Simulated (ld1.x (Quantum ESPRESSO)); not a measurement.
# Pseudopotential generation for vanadium: RRKJ, PBEsol, scalar-relativistic.

ld1.x (Quantum ESPRESSO) 7.5 was run on this input:

```
&input
   title='V', zed=23., rel=1, dft='PBESOL', iswitch=3,
   config='[Ar] 3d3 4s1.5 4p0',
   nld=3, rlderiv=2.50, eminld=-7.0, emaxld=5.0, deld=0.02
 /
 &inputp
   pseudotype=2, tm=.false., rho0=0.01, lloc=2,
   nlcc=.true., new_core_ps=.true., rcore=0.95,
   file_pseudopw='V.UPF', file_wfcaegen='ae.wfc', file_wfcncgen='nc.wfc', file_beta='beta', file_chi='chi'
 /
3
3S  1  0   2.00   0.00  1.60  1.60  0.0
3P  2  1   6.00   0.00  1.20  1.20  0.0
3D  3  2   3.00   0.00  2.30  2.30  0.0
 &test
   configts(1)='3s2 3p6 3d3 4s1.5 4p0'
 /
```

Command:

```bash
ld1.x < V.in > V.out
```

Output (shortened: banner, matrices, multipoles, cross overlaps and the repeated all-electron block are left out):

```
Program LD1 v.7.5
     --------------------------- All-electron run ----------------------------

     V
     scalar relativistic calculation

     atomic number is 23.00
     dft =PBESOL   lsd =0 sic =0 latt =0  beta=0.20 tr2=1.0E-14
     Exchange-correlation= PBESOL
                           (   1   4  10   8   0   0   0)
     mesh =1181 r(mesh) = 100.93793 a.u. xmin = -7.00 dx = 0.01250
     1 Ry =  13.60569312 eV, c = 137.03599908

     n l     nl                  e(Ry)          e(Ha)          e(eV)
     1 0     1S 1( 2.00)      -394.1025      -197.0512     -5362.0376
     2 0     2S 1( 2.00)       -44.5014       -22.2507      -605.4718
     2 1     2P 1( 6.00)       -37.2182       -18.6091      -506.3790
     3 0     3S 1( 2.00)        -5.4139        -2.7069       -73.6595
     3 1     3P 1( 6.00)        -3.4969        -1.7484       -47.5776
     3 2     3D 1( 3.00)        -0.6435        -0.3218        -8.7554
     4 0     4S 1( 1.50)        -0.5675        -0.2837        -7.7209
     4 1     4P 1( 0.00)        -0.2945        -0.1473        -4.0075

     final scf error:  1.6E-15 reached in  27 iterations

     Etot =   -1895.743726 Ry,    -947.871863 Ha,  -25792.907379 eV

     Ekin =    1913.075423 Ry,     956.537711 Ha,   26028.717122 eV
     Encl =   -4508.594282 Ry,   -2254.297141 Ha,  -61342.550218 eV
     Eh   =     787.747831 Ry,     393.873916 Ha,   10717.855247 eV
     Exc  =     -87.972698 Ry,     -43.986349 Ha,   -1196.929530 eV

     normalization and overlap integrals

     s(1S/1S) =  1.000000  <r> =   0.0665  <r2> =    0.0059  r(max) =   0.0435
     s(2S/2S) =  1.000000  <r> =   0.3085  <r2> =    0.1125  r(max) =   0.2565
     s(2P/2P) =  1.000000  <r> =   0.2743  <r2> =    0.0927  r(max) =   0.2074
     s(3S/3S) =  1.000000  <r> =   0.9495  <r2> =    1.0407  r(max) =   0.8204
     s(3P/3P) =  1.000000  <r> =   1.0175  <r2> =    1.2211  r(max) =   0.8411
     s(3D/3D) =  1.000000  <r> =   1.4162  <r2> =    2.6776  r(max) =   0.8954
     s(4S/4S) =  1.000000  <r> =   3.1702  <r2> =   11.5109  r(max) =   2.6899
     s(4P/4P) =  1.000000  <r> =   4.0930  <r2> =   19.4075  r(max) =   3.3686

     ------------------------ End of All-electron run ------------------------

     --------------------- Generating NC pseudopotential ---------------------

      Generating local pot.: lloc=2, matching radius rcloc =   2.3000

      Computing core charge for nlcc:

       r > 0.95 : true rho core
      Core charge pseudized with two Bessel functions
      Integrated core pseudo-charge :   1.95

      Wfc   3S  rcut= 1.591  Estimated cut-off energy=       21.44 Ry
      Using 4 Bessel functions for this wfc, rho(0) = 0.010
      This function has    0 nodes for 0 < r <    1.591

      Wfc   3P  rcut= 1.209  Estimated cut-off energy=      122.26 Ry
      This function has    0 nodes for 0 < r <    1.209

     ------------------- End of pseudopotential generation -------------------

     Computing logarithmic derivative in   2.51124

       Warning: n=1, l=0 expected 0 nodes, found 1
       Setting wfc to zero for this iteration
       (This warning will only be printed once per wavefunction)

       Warning: n=2, l=1 expected 0 nodes, found 1
       Setting wfc to zero for this iteration
       (This warning will only be printed once per wavefunction)

     Computing logarithmic derivative in   2.51124
     Computing the partial wave expansion
     R is outside the sphere for l=    0 j= 0.00
     R is outside the sphere for l=    1 j= 0.00
       no projector for channel:   2

     ---------------------- Testing the pseudopotential ----------------------

     V
     scalar relativistic calculation

     atomic number is 23.00   valence charge is 13.00
     dft =PBESOL   lsd =0 sic =0 latt =0  beta=0.20 tr2=1.0E-14
     mesh =1181 r(mesh) = 100.93793 xmin = -7.00 dx = 0.01250

     n l     nl             e AE (Ry)        e PS (Ry)    De AE-PS (Ry)
     1 0     3S   1( 2.00)       -5.41387       -5.41387       -0.00000
     2 1     3P   1( 6.00)       -3.49689       -3.49689       -0.00000
     3 2     3D   1( 3.00)       -0.64351       -0.64351        0.00000
     2 0     4S   1( 1.50)       -0.56748       -0.52422       -0.04326  !
     3 1     4P   1( 0.00)       -0.29455       -0.26719       -0.02735  !

     eps = 4.9E-15  iter = 19

     Etot =   -1895.743726 Ry,    -947.871863 Ha,  -25792.907379 eV
     Etotps =  -140.673089 Ry,     -70.336544 Ha,   -1913.954878 eV

     Ekin =      58.446586 Ry,      29.223293 Ha,     795.206319 eV
     Encl =    -310.426280 Ry,    -155.213140 Ha,   -4223.564705 eV
     Ehrt =     109.650620 Ry,      54.825310 Ha,    1491.872684 eV
     Ecxc =     -17.708530 Ry,      -8.854265 Ha,    -240.936822 eV
     (Ecc =      -0.997920 Ry,      -0.498960 Ha,     -13.577388 eV)
     Epseu=      19.364515 Ry,       9.682257 Ha,     263.467646 eV

     ---------------------- End of pseudopotential test ----------------------
```

The potential misses its own reference levels by up to 0.6 eV. ld1.x takes every shell without a wave as core, so the model core holds the 4s electrons as well and exchange and correlation see them twice. This cancels in the reference configuration, but the file is broken for other ones, and its errors say nothing about a proper core correction.

Generation and configuration tests took about 1.9 s on one core of a shared server CPU.
